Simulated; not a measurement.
Species: Bh II. Configuration: [Rn] 5f14 6d4 7s2 (the NIST ground configuration). Calculated with a radial shooting solver on a logarithmic mesh with Libxc functionals: scalar-relativistic Kohn-Sham, PBE, spin-polarised, spherical densities, point nucleus; open shells are filled with parallel spins first (spin-orbit coupling, left out, can overturn this in heavy ions); hard spherical wall at 8 bohr.

Unscreened Slater integrals over Kohn-Sham orbitals (eV). They are taken over the spin-up orbitals. Empty in this configuration: 7p.

| integral | value |
|---|---|
| F0(6d,6d) | 12.129 |
| F2(6d,6d) | 6.3944 |
| F4(6d,6d) | 4.2425 |
| F0(6d,7s) | 10.271 |
| G2(6d,7s) | 3.9119 |
| F0(6d,5f) | 15.306 |
| F2(6d,5f) | 4.3881 |
| F4(6d,5f) | 2.1654 |
| G1(6d,5f) | 1.7065 |
| G3(6d,5f) | 1.4372 |
| G5(6d,5f) | 1.1304 |
| F0(6d,6p) | 14.218 |
| F2(6d,6p) | 6.7323 |
| G1(6d,6p) | 7.3684 |
| G3(6d,6p) | 4.6170 |
| F0(6d,7p) | 7.9934 |
| F2(6d,7p) | 3.0205 |
| G1(6d,7p) | 1.7611 |
| G3(6d,7p) | 1.3334 |
| F0(7s,7s) | 9.2765 |
| F0(7s,5f) | 11.801 |
| G3(7s,5f) | 0.54895 |
| F0(7s,6p) | 11.245 |
| G1(7s,6p) | 1.3283 |
| F0(7s,7p) | 7.5915 |
| G1(7s,7p) | 3.9546 |
| F0(5f,5f) | 29.595 |
| F2(5f,5f) | 14.933 |
| F4(5f,5f) | 9.8789 |
| F6(5f,5f) | 7.3084 |
| F0(5f,6p) | 21.460 |
| F2(5f,6p) | 8.8113 |
| G2(5f,6p) | 4.7198 |
| G4(5f,6p) | 3.6497 |
| F0(5f,7p) | 8.6766 |
| F2(5f,7p) | 1.2135 |
| G2(5f,7p) | 0.29380 |
| G4(5f,7p) | 0.26331 |
| F0(6p,6p) | 18.389 |
| F2(6p,6p) | 10.073 |
| F0(6p,7p) | 8.4054 |
| F2(6p,7p) | 1.9888 |
| G0(6p,7p) | 0.33081 |
| G2(6p,7p) | 0.46063 |
| F0(7p,7p) | 6.7227 |
| F2(7p,7p) | 3.7335 |

Derived for the open shells (J is the average intra-shell exchange parameter used in DFT+U). 6d: Racah B = F2/49 - 5 F4/441 = 0.08240 eV, C = 35 F4/441 = 0.3367 eV, C/B = 4.09, F4/F2 = 0.663, J = (F2 + F4)/14 = 0.7598 eV.

The calculation behind this needed 0.39 s (wall time) on one thread (processor not recorded).
